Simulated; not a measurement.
Starting geometry of a relaxation: Cl2H5Si3 (charge +1), drawn as [SiH2+][Si@H](Cl)[SiH2]Cl.

```xyz
10

Cl    -1.5911    -1.6165     1.6198
Cl     0.2553     2.0662     1.6555
Si     1.9929    -0.4030    -0.1786
Si     0.1881     0.9081    -0.0871
Si    -1.6435    -0.3674    -0.0593
H      2.1703    -1.3281    -1.3075
H      2.9918    -0.3520     0.8990
H      0.1571     1.7881    -1.2645
H     -1.6851    -1.1862    -1.2798
H     -2.8357     0.4908     0.0026
```
Charge +1, spin multiplicity 1.

Task: Where does a relaxation with PBE0-D3(BJ)/def2-TZVP, restricted as run take it?

Result: After 39 energy evaluations the energy has fallen by 141.5 kJ/mol and it rearranges, SMILES Cl[SiH]1[SiH2][Cl+][SiH2]1. Against the intended bonding: Newly counted as bonds: Cl1–Si3 (4.19 → 2.24 Å). The end point (Cs): very flat minimum (lowest mode 16 cm⁻¹; its symmetry is not resolved).

Final geometry:
Distances (Å): Cl1–Si3 2.235, Cl1–Si5 2.236, Cl2–Si4 2.019, Si3–Si4 2.360, Si3–H6 1.477, Si3–H7 1.476, Si4–Si5 2.360, Si4–H8 1.478, Si5–H9 1.477, Si5–H10 1.476; angles (°): Si3–Cl1–Si5 92.3, Cl1–Si3–Si4 90.3, Cl1–Si3–H6 102.0, Cl1–Si3–H7 102.5, Si4–Si3–H6 121.7, Si4–Si3–H7 118.0, H6–Si3–H7 114.4, Cl2–Si4–Si3 113.2, Cl2–Si4–Si5 113.2, Cl2–Si4–H8 113.6, Si3–Si4–Si5 86.2, Si3–Si4–H8 113.9, Si5–Si4–H8 113.9, Cl1–Si5–Si4 90.3, Cl1–Si5–H9 102.0, Cl1–Si5–H10 102.5, Si4–Si5–H9 121.7, Si4–Si5–H10 118.0, H9–Si5–H10 114.4.

Another start of this set ends 14.91 kJ/mol lower at this level (Cl[Si@H]1[SiH2][SiH2][Cl+]1; C1). Bonds are judged by distance (1.2 times the sum of covalent radii, 1.32 for bridging hydrogen, 1.5 where pieces are held stiffly; atoms across a flat four-ring of two O, N, S or halogen bridges, and doubly bridged s-block atoms, are not joined).
